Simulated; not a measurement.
Problem. The mean radii <r> (bohr) of the occupied orbitals of an atom or ion are listed with their occupations. All-electron calculation, scalar-relativistic Kohn-Sham, PBE, spin-unpolarised, spherical densities, finite nucleus; Fermi nuclear charge, rms radius of each element as measured or else 0.836 A^(1/3) + 0.57 fm. Program: a radial shooting solver on a logarithmic mesh with Libxc functionals.

orbital  occ.      <r>
1s          2  0.01069
2s          2  0.04483
2p          6  0.04412
3s          2   0.1165
3p          6   0.1247
3d         10   0.1146
4s          2   0.2489
4p          6   0.2757
4d         10   0.2847
4f         14   0.2720
5s          2   0.4966
5p          6   0.5696
5d         10   0.6489
6s          2    1.051
6p          6    1.319
5f         14   0.8283
6d          4    1.900

Name the element and its charge.

Solution. Z = 107, bohrium, charge +3: Bh3+ in [Rn] 5f14 6d4. The 1s radius gives Z: for a bare nucleus <r> = (2 gamma + 1)/(2Z) with gamma = sqrt(1 - (Z/c)^2), 0.01051 bohr for Z = 107, and screening makes it slightly larger (0.01069 here). The occupations add up to 104, and the charge is Z minus that.

Cost: the calculation behind this needed 0.2 s of wall time on one thread (processor not recorded).
